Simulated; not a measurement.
Pu III, configuration [Rn] 5f4 7s2 (not the ground configuration). Method: scalar-relativistic Kohn-Sham, r2SCAN, spin-unpolarised, spherical densities, finite nucleus; meta-GGA in the generalised Kohn-Sham scheme; Fermi nuclear charge, rms radius 5.8948 fm; computed with a radial shooting solver on a logarithmic mesh with Libxc functionals.

Normalised radial functions P(r) = r R(r), r in bohr:

r,5s,5d,6s
0.0008573,0.1445,0.0000,0.0664
0.001363,0.1908,0.0001,0.0878
0.002186,0.2429,0.0002,0.1117
0.003504,0.2874,0.0008,0.1321
0.005573,0.2966,0.0027,0.1364
0.008935,0.2240,0.0091,0.1029
0.01432,0.0197,0.0292,0.0088
0.02278,-0.2815,0.0843,-0.1297
0.03652,-0.4453,0.2138,-0.2043
0.05856,-0.0687,0.4168,-0.0293
0.09313,0.5834,0.4891,0.2686
0.1493,0.1662,0.0255,0.0632
0.2394,-0.8915,-0.6805,-0.4014
0.3807,0.2352,-0.2204,0.1966
0.6103,1.5320,1.0764,0.4599
0.9785,0.6616,1.0631,-0.7305
1.556,0.0601,0.3120,-0.9078
2.495,0.0007,0.0248,-0.2439
4,0.0000,0.0003,-0.0152
6.361,0.0000,0.0000,-0.0002
10.2,0.0000,0.0000,0.0000

5s: eigenvalue -368.64 eV, 4 radial nodes at r = 0.0148, 0.0613, 0.159, 0.360 bohr, <r> = 0.641 bohr, 90 % of the charge inside 0.903 bohr. 5d: eigenvalue -134.42 eV, 2 radial nodes at r = 0.152, 0.412 bohr, <r> = 0.839 bohr, 90 % of the charge inside 1.22 bohr. 6s: eigenvalue -73.474 eV, 5 radial nodes at r = 0.0148, 0.0611, 0.157, 0.345, 0.747 bohr, <r> = 1.39 bohr, 90 % of the charge inside 1.97 bohr.

Cost: the run behind this took 0.2 s of wall time on one thread (processor not recorded).
